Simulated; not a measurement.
# Molecular dynamics of C3H8AlBSi

Input file:

```yaml
crystal:
  periodic: [false, false, false]
  atoms:
    - { symbol: B, position_ang: [-0.503728, -3.216727, 0.133996] }
    - { symbol: Al, position_ang: [-0.381658, -1.222797, 0.276935] }
    - { symbol: C, position_ang: [1.050716, 0.0458, 0.605894] }
    - { symbol: C, position_ang: [0.32076, 1.238394, -0.0764] }
    - { symbol: C, position_ang: [0.938051, 2.194744, -0.782413] }
    - { symbol: Si, position_ang: [-1.513226, 0.743865, -0.01692] }
    - { symbol: H, position_ang: [-0.762723, -3.900848, 1.054819] }
    - { symbol: H, position_ang: [-0.348478, -3.794132, -0.878152] }
    - { symbol: H, position_ang: [1.107524, 0.235471, 1.693904] }
    - { symbol: H, position_ang: [2.08266, -0.095755, 0.253422] }
    - { symbol: H, position_ang: [0.387178, 2.972924, -1.324545] }
    - { symbol: H, position_ang: [2.030943, 2.253719, -0.863302] }
    - { symbol: H, position_ang: [-2.256451, 1.177359, -1.186075] }
    - { symbol: H, position_ang: [-2.164567, 1.338784, 1.137636] }
basis:
  gaussian: { orbitals: STO-3G }
hamiltonian:
  xc: r2scan
  dispersion: d4
md:
  timestep: 0.5
  n_steps: 276
  ensemble: nvt_nose_hoover
  temperature: 300.0
  initial_velocities: maxwell_boltzmann
  seed: 50403
  nose_hoover: { tau: 300.0, chain_length: 1 }
  temperature_schedule:
    - { n_steps: 69, end_temperature: 300.0 }
    - { n_steps: 206, end_temperature: 75.0 }
scf:
  lower_state_search: "off"
```

Run as:

```bash
$ dft run input.yaml --threads 1 --pin off --max-ram 2048MiB --backend cpu --events-out ev --progress --plain --runs-dir out
```

It starts from a relaxed structure.

Output, in part (step lines, the closing report, with atoms numbered from 0):

```
md step     0: t =     0.00 fs  T =   300.0 K (target 300.0 K)  F+E_penalty+E_count = -18169.00965771 eV  E_kin = 0.465336 eV  conserved = -18168.54432171 eV  (14 SCF iters)
md step     1: t =     0.50 fs  T =   291.6 K (target 300.0 K)  F+E_penalty+E_count = -18168.99648099 eV  E_kin = 0.452332 eV  conserved = -18168.54414941 eV  (19 SCF iters)
md step     2: t =     1.00 fs  T =   268.4 K (target 300.0 K)  F+E_penalty+E_count = -18168.95984985 eV  E_kin = 0.416384 eV  conserved = -18168.54346562 eV  (19 SCF iters)
md step     3: t =     1.50 fs  T =   237.4 K (target 300.0 K)  F+E_penalty+E_count = -18168.91071816 eV  E_kin = 0.368211 eV  conserved = -18168.54250729 eV  (19 SCF iters)
md step     4: t =     2.00 fs  T =   207.8 K (target 300.0 K)  F+E_penalty+E_count = -18168.86407792 eV  E_kin = 0.322379 eV  conserved = -18168.54169972 eV  (19 SCF iters)
md step     5: t =     2.50 fs  T =   187.6 K (target 300.0 K)  F+E_penalty+E_count = -18168.83247055 eV  E_kin = 0.291057 eV  conserved = -18168.54141545 eV  (13 SCF iters)
md step     6: t =     3.00 fs  T =   179.7 K (target 300.0 K)  F+E_penalty+E_count = -18168.82041006 eV  E_kin = 0.278699 eV  conserved = -18168.54171470 eV  (13 SCF iters)
md step     7: t =     3.50 fs  T =   181.2 K (target 300.0 K)  F+E_penalty+E_count = -18168.82343250 eV  E_kin = 0.281112 eV  conserved = -18168.54232701 eV  (19 SCF iters)
[... lines left out ...]
md step   273: t =   136.50 fs  T =   179.4 K (target 77.7 K)  F+E_penalty+E_count = -18168.80307791 eV  E_kin = 0.278335 eV  conserved = -18168.54232422 eV  (19 SCF iters)
md step   274: t =   137.00 fs  T =   180.0 K (target 76.6 K)  F+E_penalty+E_count = -18168.80391664 eV  E_kin = 0.279216 eV  conserved = -18168.54235183 eV  (19 SCF iters)
md step   275: t =   137.50 fs  T =   181.9 K (target 75.5 K)  F+E_penalty+E_count = -18168.80696241 eV  E_kin = 0.282224 eV  conserved = -18168.54245747 eV  (19 SCF iters)
md step   276: t =   138.00 fs  T =   184.3 K (target 75.0 K)  F+E_penalty+E_count = -18168.81069784 eV  E_kin = 0.285880 eV  conserved = -18168.54260239 eV  (19 SCF iters)
Total energy: -18168.81070614 eV, -667.6914781885 hartree
Atom 0 at    -0.588083    -3.177785     0.423201 Å, force    -0.248274    -1.708564     0.114420 eV/Å
Atom 1 at    -0.374819    -1.227890     0.244546 Å, force    -0.149104    -0.208414     0.111742 eV/Å
Atom 2 at     1.131929    -0.050961     0.289694 Å, force     0.582271    -0.284539     0.004037 eV/Å
Atom 3 at     0.336816     1.214096    -0.120082 Å, force    -0.337949     0.809229    -0.136749 eV/Å
Atom 4 at     0.909399     2.391107    -0.420762 Å, force    -0.161840     0.331978    -0.361762 eV/Å
Atom 5 at    -1.521242     0.696124    -0.115492 Å, force     1.440220    -0.287669     0.179579 eV/Å
Atom 6 at    -0.636463    -3.790079     1.453112 Å, force     0.024441     0.560521    -0.421744 eV/Å
Atom 7 at    -0.720366    -3.920148    -0.506310 Å, force     0.129428     0.499618     0.305783 eV/Å
Atom 8 at     1.590040     0.058776     1.282550 Å, force    -0.320755     0.180694     0.435745 eV/Å
Atom 9 at     2.020401    -0.243832    -0.327909 Å, force    -0.138646     0.024186    -0.499176 eV/Å
Atom 10 at     0.313543     3.296555    -0.704587 Å, force     0.547624    -0.715548     0.178870 eV/Å
Atom 11 at     2.012059     2.499739    -0.450495 Å, force    -0.400127     0.173306     0.103174 eV/Å
Atom 12 at    -2.209487     1.050896    -1.302138 Å, force    -0.377890     0.217981    -0.831787 eV/Å
Atom 13 at    -2.166348     1.387177     0.934298 Å, force    -0.589399     0.407220     0.817869 eV/Å
Dipole moment:    -0.141789    -0.333442     0.040022 e Å
```

The steps, from the saved trajectory:

| time (fs) | T (K) | potential energy less start (eV) | conserved less start (meV/atom) |
| --- | --- | --- | --- |
| 0.0 | 300 | 0.000 | 0.00 |
| 4.5 | 190 | 0.172 | 0.08 |
| 9.0 | 165 | 0.211 | 0.12 |
| 13.5 | 156 | 0.225 | 0.09 |
| 18.0 | 154 | 0.228 | 0.13 |
| 22.5 | 124 | 0.276 | 0.16 |
| 27.0 | 102 | 0.311 | 0.17 |
| 31.5 | 118 | 0.285 | 0.17 |
| 36.0 | 124 | 0.276 | 0.17 |
| 40.5 | 174 | 0.198 | 0.11 |
| 45.0 | 164 | 0.215 | 0.08 |
| 49.5 | 158 | 0.225 | 0.11 |
| 54.0 | 155 | 0.230 | 0.13 |
| 58.5 | 173 | 0.202 | 0.10 |
| 63.0 | 201 | 0.159 | 0.09 |
| 67.5 | 137 | 0.261 | 0.17 |
| 72.0 | 169 | 0.211 | 0.15 |
| 76.5 | 145 | 0.249 | 0.17 |
| 81.0 | 173 | 0.206 | 0.14 |
| 85.5 | 147 | 0.248 | 0.14 |
| 90.0 | 148 | 0.247 | 0.06 |
| 94.5 | 112 | 0.303 | 0.11 |
| 99.0 | 139 | 0.261 | 0.10 |
| 103.5 | 158 | 0.233 | 0.06 |
| 108.0 | 149 | 0.248 | 0.09 |
| 112.5 | 122 | 0.291 | 0.14 |
| 117.0 | 147 | 0.253 | 0.17 |
| 121.5 | 185 | 0.195 | 0.16 |
| 126.0 | 131 | 0.280 | 0.18 |
| 130.5 | 141 | 0.266 | 0.17 |
| 135.0 | 185 | 0.198 | 0.12 |

The run went to its last step. The conserved energy stayed within 0.21 meV per atom of its start (net change 0.12 meV per atom), so the integration is sound. The schedule's set-point averaged 149 K over the second half and the system 152 K. A run of 0.14 ps of so small a system gives no equilibrium averages. Limits of this set-up: minimal basis.

The same pairs are bonded in the first frame and the last. Pairs count as bonded within 1.25 times the sum of covalent radii (0.12 Å more for H–H).

Last frame:

```xyz
14
Properties=species:S:1:pos:R:3
B -0.588 -3.178 0.423
Al -0.375 -1.228 0.244
C 1.132 -0.051 0.290
C 0.337 1.214 -0.120
C 0.909 2.391 -0.421
Si -1.521 0.696 -0.116
H -0.636 -3.790 1.453
H -0.720 -3.920 -0.506
H 1.590 0.059 1.283
H 2.020 -0.244 -0.328
H 0.314 3.297 -0.705
H 2.012 2.500 -0.451
H -2.209 1.051 -1.302
H -2.166 1.387 0.934
```

Time of the run: 14 min on 1 thread of Arm Neoverse V2, with other jobs on the host, peak memory 0.1 GiB.
